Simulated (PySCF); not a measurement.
**Substituent chemical shifts**

Parent skeleton `[F:1][B:2]([F:3])[c:4]1[cH:5][cH:6][cH:7][cH:8][cH:9]1`; one hydrogen on atom 5 is replaced by X. Hydrogens on one atom are averaged.

PySCF 2.14.0 with density-fitted response routines calculation with coordinates at the PBE0-D3(BJ)/def2-SVP level and shielding tensors at PBE0/pcSseg-1 (GIAO); one computed conformer, rapidly exchanging positions averaged, in vacuum, non-relativistic Hamiltonian.

Scale: CFCl3 for ¹⁹F; ¹¹B against BF3·OEt2; ¹³C and ¹H vs TMS (reference shieldings calculated alike).

Parent (X = H): F1/F3 -89.0, B2 25.1, C4 128.0, C5 143.3, C6 133.7, C7 140.3, C8 133.7, C9 143.3, H(C6) 7.58 ppm. Effects are Δδ = δ(X) − δ(H), positive for deshielding.

Question: Order these by the shift of H(C6), most shielded first.
A. X = BH2
B. X = Cl
C. X = OH
D. X = NH2

Answer: D (-1.23 ppm), C (-0.55 ppm), A (-0.27 ppm), B (-0.05 ppm).

Question: Order these by the shift of C5, most shielded first.
A. X = BH2
B. X = OH
C. X = NH2
D. X = Cl

Answer: D (+12.5 ppm), C (+16.2 ppm), A (+25.7 ppm), B (+29.5 ppm).

Unscaled 19F shifts against computed CFCl3 carry errors that often reach 10 to 50 ppm.

Time and hardware: 5 timed runs behind this (PBE0/pcSseg-1 NMR shielding; inputs of 14 to 16 atoms) took 21 to 41 s of wall time each (median 37 s), on one thread of Arm Neoverse V2 (where recorded). Some hosts were shared with other jobs, which can slow a run.
